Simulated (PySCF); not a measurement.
Molecule: `C1=C([N+](=O)[O-])OC=C1`, C4H3NO3.

Molfile (atoms numbered from 1):
```
C4H3NO3
     RDKit          3D

 11 11  0  0  0  0  0  0  0  0999 V2000
    2.4983   -0.6947   -0.4758 O   0  0  0  0  0  0  0  0  0  0  0  0
    1.9594    0.2537    0.0460 N   0  0  0  0  0  0  0  0  0  0  0  0
    2.5091    1.1963    0.5775 O   0  0  0  0  0  0  0  0  0  0  0  0
    0.5287    0.2889    0.0474 C   0  0  0  0  0  0  0  0  0  0  0  0
   -0.3314    1.2239    0.5479 C   0  0  0  0  0  0  0  0  0  0  0  0
   -1.6282    0.7179    0.2531 C   0  0  0  0  0  0  0  0  0  0  0  0
   -1.4301   -0.4709   -0.3958 C   0  0  0  0  0  0  0  0  0  0  0  0
   -0.1189   -0.7329   -0.5217 O   0  0  0  0  0  0  0  0  0  0  0  0
   -0.0482    2.1418    1.0548 H   0  0  0  0  0  0  0  0  0  0  0  0
   -2.5862    1.1745    0.4905 H   0  0  0  0  0  0  0  0  0  0  0  0
   -2.1064   -1.2134   -0.8110 H   0  0  0  0  0  0  0  0  0  0  0  0
  1  2  2  0
  2  3  1  0
  2  4  1  0
  4  5  2  0
  5  6  1  0
  6  7  2  0
  7  8  1  0
  8  4  1  0
  5  9  1  0
  6 10  1  0
  7 11  1  0
M  CHG  2   2   1   3  -1
M  END
```

Geometry PBE0-D3(BJ)/def2-SVP throughout; GIAO in PySCF, gas phase, one conformer, non-relativistic; equivalent atoms averaged; basis pcSseg-1.

Question: How do the absolute shieldings σ depend on the functional? (a selection of nuclei; ppm; last column core-seconds on 1 thread of an Intel Xeon Platinum 8488C, shared host; the GGAs took longer than the global hybrids here, which isn't the general rule, and the cause wasn't traced)

Answer: 
```
functional                    kind   O1/O3    O8      N2    C4    C7    C6    C5    H11    H10  core-s
       LDA                     LDA  -271.3  19.0   -94.5  18.4  30.3  58.0  61.2  23.57  24.12      18
       KT2                     GGA  -234.4  38.4   -80.4  33.2  45.2  73.5  77.0  23.91  24.64      26
     B97-D                     GGA  -253.9  33.4   -87.3  25.9  38.3  65.6  68.1  24.18  24.87      27
     B97-2           global hybrid  -272.4  36.8  -105.2  27.9  38.8  67.9  69.2  24.02  24.71      17
   wB97X-D  range-separated hybrid  -289.0  36.5  -120.7  25.0  35.1  65.6  66.3  23.97  24.66      21
   LC-wPBE  range-separated hybrid  -285.0  43.6  -119.2  26.5  35.3  66.8  66.9  23.88  24.54      29
```

Question: Which nucleus among those listed moves most, in ppm?

Answer: O1/O3 (oxygen bonded to N): from -289.0 ppm with wB97X-D to -234.4 ppm with KT2. The smallest spread is 0.61 ppm, at H11. Proton shifts span only some 12 ppm, so a few tenths of a ppm matter as much there as several ppm in carbon.
